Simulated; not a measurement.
**Two structures, one formula**

The two ends of one reaction step of CH10BNO, closed shell (PBE0-D4/def2-TZVP).

A:

B1  (-0.657, -1.832, -0.081)
C2  (0.261, 0.845, 1.859)
H3  (-1.698, -1.307, -0.349)
H4  (-0.479, -2.436, 0.940)
H5  (0.211, 0.402, -1.847)
O6  (0.325, -1.736, -1.004)
H7  (0.244, 1.166, 0.817)
N8  (0.057, 1.401, -1.760)
H9  (1.107, 0.177, 2.030)
H10  (0.359, 1.714, 2.509)
H11  (-0.665, 0.322, 2.103)
H12  (1.143, -2.164, -0.737)
H13  (-0.889, 1.584, -2.071)
H14  (0.679, 1.863, -2.411)
(Å)

B:

```xyz
14
angstrom
B -0.5472 -0.9995 0.6255
C 0.2472 -0.0805 1.6754
H -1.5630 -0.4941 0.1779
H -0.7186 -2.1437 0.9833
H 0.3602 -0.2259 -1.1754
O 0.3790 -1.1367 -0.7166
H -0.8934 1.3597 -1.1253
N -0.0667 1.2543 -1.7059
H 1.2088 -0.5107 1.9870
H 0.4510 0.9389 1.3202
H -0.3433 0.0267 2.5916
H 1.2838 -1.3403 -0.4597
H -0.3534 1.3251 -2.6744
H 0.5558 2.0266 -1.5036
```

Basis: def2-TZVPP; cores frozen in the correlated methods. B3LYP uses VWN-RPA correlation.

(1) Which structure is lower at CCSD(T), and by how much? (To be estimated.)

(2) Do the other methods give the same order? (Judge from chemistry; the calculation decides.)

T1 diagnostic: at most 0.011.

Results:

(1) Computed: A, by 0.551 eV (electronic energy, against the other). By their contacts, A is a complex of BH₃O ([BH2][OH]) + CH₄ + NH₃ and B is a complex of CH₇BO ([CH3][BH2][OH2]) + NH₃.

(2) By the calculation: Not all: SPW92 gives the other order.

```csv
method,E(B) − E(A) (eV)
SPW92,-0.141
PBE-D4,0.366
BLYP-D4,0.633
r2SCAN-D4,0.436
B97M-V,0.569
PBE0-D4,0.384
B3LYP-D4,0.621
r2SCAN0-D4,0.437
BHLYP-D4,0.672
CAM-B3LYP-D4,0.566
wB97X-V,0.536
wB97M-V,0.519
B2PLYP,0.644
PBE-QIDH,0.428
RPA on PBE,0.617
HF,1.138
MP2,0.507
CCSD,0.621
CCSD(T),0.551
```

Labels in which every atom is bracketed show which atoms are joined, not bond orders.

For scale, one of the runs: CCSD(T)/def2-TZVPP, 264 basis functions, launched by `dft run in.yaml --threads 3 --pin off --events-out ev --progress --plain --max-ram 6092MiB`. The run took 3.5 min on 3 CPU threads of an Intel Xeon (shared host), with 2.9 GiB of host memory at its peak.
